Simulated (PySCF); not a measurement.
CH4Se2. Atoms are numbered in the order given.

```xyz
7

Se     0.3513     0.7460     0.6399
C      2.1145     0.4774    -0.1940
H      2.7851     1.2190     0.2664
H      2.0518     0.6537    -1.2750
H      2.4837    -0.5352     0.0123
Se    -0.9204    -0.8113    -0.5847
H     -0.6595    -1.9830     0.2851
```
Charge 0, spin multiplicity 1.

The structure is a stationary point at B3LYP-D3(BJ)/def2-SVP. One conformer was computed; it need not be the lowest.

All values below come from ωB97X/def2-TZVPD in PySCF.

Mulliken values depend strongly on the basis, most of all with diffuse functions as here. ESP charges are fitted to the potential on shells at 1.4 to 2.0 van der Waals radii. Atomic charges (e):

| atom | meta-Löwdin | IAO | ESP fit | Mulliken |
|---|---|---|---|---|
| Se1 | 0.06 | 0.08 | -0.04 | 0.02 |
| C2 | -0.42 | -0.53 | -0.55 | -0.72 |
| H3 | 0.13 | 0.16 | 0.24 | 0.25 |
| H4 | 0.13 | 0.16 | 0.19 | 0.26 |
| H5 | 0.13 | 0.16 | 0.17 | 0.26 |
| Se6 | -0.08 | -0.07 | -0.12 | -0.20 |
| H7 | 0.05 | 0.04 | 0.12 | 0.13 |
